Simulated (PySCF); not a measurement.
Calculated NMR data

All values are calculated (PySCF 2.14.0 with density-fitted response routines): coordinates at the GFN2-xTB level, NMR shieldings at PBE0/pcSseg-1/GIAO, B3LYP/pcJ-1 coupling constants. Single conformer, rapidly exchanging positions averaged, non-relativistic, in vacuum.

Shifts are taken against calculated references (same method and geometry level): TMS for 1H (σ = 31.72 ppm) and 13C (σ = 186.93 ppm). Multiplet labels drop J under 1 Hz and among equivalent protons, and merge close values. Unscaled 3J(H,H) run several per cent high. Splittings of carbon signals by F and P are missing where no couplings were computed. Where no couplings were computed, multiplicities follow the n + 1 count of equivalent neighbours, and m marks all less simple cases (inequivalent or close neighbours, rings, F or P nearby). One-bond C–F couplings are unscaled and too large by tens of Hz. Shifts are as computed. Against solution values, carbons near 30 ppm lie about +3 ppm off and those near 130 ppm about +5 ppm. Of 1211 compounds with measured shifts, 218 miss one by over three times the rms of a fit or turn the order of signals round; such compounds aren't used in these exercises.

**1.** `C#C[Si@@H](C#C[SiH3])OC`, C$_{5}$H$_{8}$OSi$_{2}$. 1H NMR (500 MHz, computed): δ 4.83 (d, 1H), 4.25 (s, 3H), 3.90 (s, 3H), 1.93 (d, 1H). 13C{1H} NMR (computed): δ 118.6 (C), 110.5 (C), 101.4 (CH), 87.8 (C), 52.1 (CH3).

**2.** SMILES FC(=O)C(F)(F)F, C$_{2}$F$_{4}$O. 13C{1H} NMR (computed): δ 156.4 (dq, J = 455.3, 51.7 Hz), 123.3 (qd, J = 365.8, 100.8 Hz).

**3.** `COC(=O)c1cpcpc1`, C$_{6}$H$_{6}$O$_{2}$P$_{2}$. 1H NMR (500 MHz, computed): δ 11.22 (m, 1H), 10.46 (m, 2H), 4.27 (s, 3H). 13C{1H} NMR (computed): δ 201.3, 173.0, 163.5, 135.1, 54.8.

Wall times: B3LYP/pcJ-1 indirect spin-spin coupling (7 atoms), 28 s; PBE0/pcSseg-1 NMR shielding (3 runs, 7 to 16 atoms), 13 to 58 s each. They ran on one thread of Arm Neoverse V1 (where recorded). The times give a sense of scale, and aren't a controlled comparison. Some hosts were shared with other jobs.
